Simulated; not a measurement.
Someone proposes this structure and relaxes it. C5H6, drawn as [CH][C@H](C)C#C.

```xyz
11

C      2.2946    -0.1666     0.2573
C     -1.1537    -0.8124     0.2479
C     -0.6938     1.6378     0.0991
C     -0.2676     0.2590    -0.3832
C      1.1395     0.0256    -0.0307
H      3.3083    -0.3353     0.5101
H     -2.2150    -0.6423    -0.0340
H     -0.8557    -1.8192    -0.1166
H     -1.0697    -0.7916     1.3565
H     -0.1131     2.4316    -0.4182
H     -0.3738     0.2134    -1.4882
```
Charge 0, spin multiplicity 1.

Method: PBE-D3(BJ)/def2-TZVP, restricted.

After 36 energy evaluations the energy has fallen by 93.5 kcal/mol and it rearranges, SMILES C#C/C=C\C. Against the intended bonding: No longer counted as bonds: C4–C5 (1.47 → 2.45 Å). Newly counted as bonds: C3–C5 (2.44 → 1.42 Å). The end point (Cs): minimum.

Final geometry:
```xyz
11

C      2.3638     0.2084     0.9225
C     -1.1993    -0.9626     0.0093
C      0.2772     1.0350    -0.4548
C     -0.8864     0.3646    -0.5922
C      1.3915     0.5756     0.2908
H      3.2180    -0.1173     1.4790
H     -2.0843    -0.8968     0.6634
H     -1.4478    -1.6981    -0.7735
H     -0.3566    -1.3484     0.5976
H      0.3924     2.0060    -0.9456
H     -1.6685     0.8336    -1.1966
```

Another start of this set ends 3.60 kcal/mol lower at this level (C=C=CC=C; Cs). On the way the run lingered on a plateau 83.5 kcal/mol above its end. Bonds are judged by distance (1.2 times the sum of covalent radii, 1.32 for bridging hydrogen, 1.5 where pieces are held stiffly; atoms across a flat four-ring of two O, N, S or halogen bridges, and doubly bridged s-block atoms, are not joined).
